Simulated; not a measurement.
The numbers below are computed, except where a source is named.
Correlation energies from several functionals, in hartree. Species: Rf4+ [Rn] 5f14; S4+ [Ne] 3s2; Ar [Ar]; Be [He] 2s2. Level of theory: non-relativistic Kohn-Sham, LDA (Slater exchange, Perdew-Wang correlation), spin-polarised, spherical densities, point nucleus (a radial shooting solver on a logarithmic mesh with Libxc functionals). Every spin shell is full or empty, so the densities are truly spherical. Functionals are evaluated on that one density, not self-consistently.

functional,Rf4+,S4+,Ar,Be
PW92,-11.043,-1.0296,-1.4232,-0.22370
VWN5,-11.086,-1.0346,-1.4296,-0.22443
PZ,-11.058,-1.0277,-1.4212,-0.22342
PBE,-6.6522,-0.44760,-0.70328,-0.085081
PBEsol,-7.3979,-0.53260,-0.81653,-0.10417
LYP,-5.6493,-0.52085,-0.75160,-0.095101
P86,-7.4374,-0.51837,-0.79889,-0.093034
PW91,-7.1169,-0.50083,-0.76769,-0.093801
AM05,-10.470,-0.92787,-1.2928,-0.19583
OP (B88),-5.5866,-0.50229,-0.72556,-0.099491
TPSS,-6.6487,-0.45240,-0.70769,-0.086618
revTPSS,-6.6918,-0.46377,-0.72498,-0.092238
SCAN,-6.7100,-0.45521,-0.69222,-0.083368
B95,-8.3557,-0.55402,-0.81495,-0.092268
Tao-Mo,-6.5366,-0.40835,-0.64897,-0.064093

Cost: 4 timed runs behind this took 0.06 to 0.27 s of wall time each, on one thread (processor not recorded).
